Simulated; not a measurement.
**Nudged elastic band run: CaC18**

input.yaml

```yaml
crystal:
  lattice:
    - [7.398, 0.0, 0.0]
    - [-3.699, 6.406856, 0.0]
    - [0.0, 0.0, 11.0]
  atoms:
    - { symbol: C, position: [-0.00378593, 0.0034792, 0.09093683] }
    - { symbol: C, position: [0.21843512, 0.11459414, 0.09288589] }
    - { symbol: C, position: [-0.00417315, 0.33723423, 0.09291875] }
    - { symbol: C, position: [0.21765131, 0.44750968, 0.09284945] }
    - { symbol: C, position: [-0.00418141, 0.66935119, 0.09287734] }
    - { symbol: C, position: [0.21763915, 0.78090771, 0.0928396] }
    - { symbol: C, position: [0.32870256, 0.00304366, 0.09284228] }
    - { symbol: C, position: [0.55055445, 0.11461118, 0.09295377] }
    - { symbol: C, position: [0.32871688, 0.33644109, 0.09284526] }
    - { symbol: C, position: [0.55057002, 0.44672653, 0.09288756] }
    - { symbol: C, position: [0.32792992, 0.66934083, 0.09293224] }
    - { symbol: C, position: [0.55018054, 0.78046095, 0.09095876] }
    - { symbol: C, position: [0.66168368, 0.00348595, 0.09094649] }
    - { symbol: C, position: [0.88470744, 0.11498782, 0.09095748] }
    - { symbol: C, position: [0.66212229, 0.33645966, 0.09284202] }
    - { symbol: C, position: [0.88425745, 0.4475242, 0.09283803] }
    - { symbol: C, position: [0.66169043, 0.66895508, 0.09093947] }
    - { symbol: C, position: [0.88471166, 0.78045743, 0.09093302] }
    - { symbol: Ca, position: [0.77327559, 0.89192038, 0.29799777] }
basis:
  ecutwfc: 420.0
kpoints:
  mp_grid: { grid: [2, 2, 1] }
hamiltonian:
  xc: pbe
  dispersion: d3bj
scf:
  occupations: { method: gaussian, width: 0.02 }
  lower_state_search: "off"
neb:
  images: 5
  f_tol: 0.05
  initial_path: idpp
  max_iterations: 40
  final_atoms:
    - { symbol: C, position: [-0.00418141, 0.00268452, 0.09287734] }
    - { symbol: C, position: [0.21763915, 0.11424104, 0.0928396] }
    - { symbol: C, position: [-0.00378593, 0.33681253, 0.09093683] }
    - { symbol: C, position: [0.21843512, 0.44792747, 0.09288589] }
    - { symbol: C, position: [-0.00417315, 0.67056756, 0.09291875] }
    - { symbol: C, position: [0.21765131, 0.78084301, 0.09284945] }
    - { symbol: C, position: [0.32792992, 0.00267416, 0.09293224] }
    - { symbol: C, position: [0.55018054, 0.11379428, 0.09095876] }
    - { symbol: C, position: [0.32870256, 0.33637699, 0.09284228] }
    - { symbol: C, position: [0.55055445, 0.44794451, 0.09295377] }
    - { symbol: C, position: [0.32871688, 0.66977442, 0.09284526] }
    - { symbol: C, position: [0.55057002, 0.78005986, 0.09288756] }
    - { symbol: C, position: [0.66169043, 0.00228841, 0.09093947] }
    - { symbol: C, position: [0.88471166, 0.11379076, 0.09093302] }
    - { symbol: C, position: [0.66168368, 0.33681928, 0.09094649] }
    - { symbol: C, position: [0.88470744, 0.44832115, 0.09095748] }
    - { symbol: C, position: [0.66212229, 0.66979299, 0.09284202] }
    - { symbol: C, position: [0.88425745, 0.78085753, 0.09283803] }
    - { symbol: Ca, position: [0.77327559, 1.22525371, 0.29799777] }
  order_check: true
```

Run as:

```bash
$ dft run input.yaml --threads 1 --pin off --max-ram 3072MiB --backend cpu --events-out ev --progress --plain --runs-dir out
```

Output, in part (warnings, iteration lines):

```
NEB end point (image 0): max|allowed force component| = 8.403e-3 eV/Å (the criterion of neb.relax_end_points is 1.000e-2)
NEB end point (image 6): max|allowed force component| = 8.416e-3 eV/Å (the criterion of neb.relax_end_points is 1.000e-2)
NEB iter   1: max|band force component| = 8.722e-1 eV/Å  barrier→ = 0.2905 eV  barrier← = 0.2905 eV  Δτ_max = 0.2000 Å  (126 SCF iters)
NEB iter   2: max|band force component| = 6.560e-1 eV/Å  barrier→ = 0.2093 eV  barrier← = 0.2093 eV  Δτ_max = 0.0887 Å  (78 SCF iters)
NEB iter   3: max|band force component| = 1.158e-1 eV/Å  barrier→ = 0.1939 eV  barrier← = 0.1939 eV  CI = image 3  Δτ_max = 0.0201 Å  (75 SCF iters)
NEB iter   4: max|band force component| = 5.893e-2 eV/Å  barrier→ = 0.1922 eV  barrier← = 0.1922 eV  CI = image 3  Δτ_max = 0.0089 Å  (57 SCF iters)
NEB iter   5: max|band force component| = 6.782e-3 eV/Å  barrier→ = 0.1919 eV  barrier← = 0.1919 eV  CI = image 3  CI's point: of a kind that is not told: the force calls were inconclusive, a negative curvature could not be distinguished from the path's own, the only one lies far off the path, or fixed occupations may fill a level only in part  Δτ_max = 0.0000 Å  (466 SCF iters)
```

The forces met the threshold. By the program's own check the climbing image is of a kind that is not told: the force calls were inconclusive, a negative curvature could not be distinguished from the path's own, the only one lies far off the path, or fixed occupations may fill a level only in part (lowest curvatures found: -0.37 and -0.04 eV/Å²). Limits of this set-up: coarse k mesh, slab without dipole correction.

Final band (atoms are numbered from 1 in the order of the input):

```tsv
image	path coordinate (Å)	energy (eV)	C1–Ca19 (Å)	C12–Ca19 (Å)	C17–Ca19 (Å)
0	0.00	0.000	2.69	2.69	2.69
1	0.41	0.058	2.77	2.70	2.87
2	0.82	0.158	2.92	2.78	3.14
3	1.23	0.192	3.10	2.91	3.43
4	1.64	0.159	3.26	3.13	3.74
5	2.05	0.058	3.43	3.37	4.06
6	2.46	0.000	3.64	3.64	4.39
```

Run time: 7 min on 1 thread of AMD EPYC 7B13 (Zen 3) (shared host), peak memory 0.97 GiB.
